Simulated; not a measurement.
Input:
A basis named .json is the Basis Set Exchange file of that set.

Input:
```yaml
crystal:
  periodic: [false, false, false]
  atoms:
    - {symbol: K, position_ang: [-0.00000000, -0.00000000, -2.37561158]}
    - {symbol: Au, position_ang: [0.00000000, 0.00000000, 0.57134962]}
basis:
  gaussian:
    orbitals: def2-QZVPPD.json
total_charge: 1
magnetization: {spin_polarized: true, initial_magnetization: 1}
correlation: {method: ccsd_t, electrons: outside_noble_gas}
```

**Question.** Predict the final energy.

**Answer.** -734.18279 Eh (CCSD(T)/def2-QZVPPD). The basis has 158 functions.

This state (charge 1, doublet) is run at the relaxed geometry of the species with charge 0 and multiplicity 1.
